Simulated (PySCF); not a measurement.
C5H3F3O2.
Bonds: O1–C2 (double), C2–C3, C3–C4, C4–C5, C5–F6, C5–F7, C5–F8, C4–C9 (double), C9–O10, C2–O10. Hydrogens: H11, H12 on C3; H13 on C9.

The geometry is computed with GFN2-xTB (gas phase).

Question: What internal coordinates does the optimisation give?

Answer: 
```
               bond  length (Å)
              O1=C2       1.188
              C2–C3       1.521
              C3–C4       1.496
              C4–C5       1.488
C5–F6, C5–F7, C5–F8       1.342
              C4=C9       1.335
             C9–O10       1.354
             C2–O10       1.373
     C3–H11, C3–H12       1.092
             C9–H13       1.075
```

Bonds in one row agree within 0.01 Å and their mean is given. A selection of angles:
```
    angle  degrees
 O1–C2–C3    129.2
O1–C2–O10    122.9
C3–C2–O10    107.9
 C2–C3–C4    101.3
 C3–C4–C5    124.0
 C3–C4–C9    108.3
 C5–C4–C9    127.7
 C4–C5–F6    112.0
 F6–C5–F7    106.1
 F6–C5–F8    106.9
C4–C9–O10    113.1
C2–O10–C9    109.4
```

Dihedral angles: O1–C2–C3–C4 180° (antiperiplanar); C2–C3–C4–C5 180° (antiperiplanar); C3–C4–C5–F6 60° (synclinal); C3–C4–C9–O10 0° (synperiplanar); C4–C9–O10–C2 0° (synperiplanar); O1–C2–O10–C9 180° (antiperiplanar).

The 5-membered ring C2–C3–C4–C9–O10 has internal angles of 101.3° to 113.1° (sum 540°, against 540° for a flat polygon); it is planar, 0.00 Å rms from its mean plane, widest ring torsion 0°. The C–C distances run from 1.335 Å (C4=C9, drawn double) to 1.521 Å (C2–C3, drawn single), a spread of 0.186 Å. The 3 C–O bonds span 1.188 Å (O1=C2, drawn double) to 1.373 Å (C2–O10, drawn single), a spread of 0.185 Å. Of the pairs four or more bonds apart, F8···H13 is among the closest relative to their van der Waals radii: 2.73 Å, 102 % of the sum of Bondi's values.

Point group: Cs (tolerance 0.08 Å). Stationary, but not proved a minimum.

Cost: the TDDFT PBE0/def2-SVPD run behind this (13 atoms in its input) took 53 s of wall time on one thread (processor not recorded).
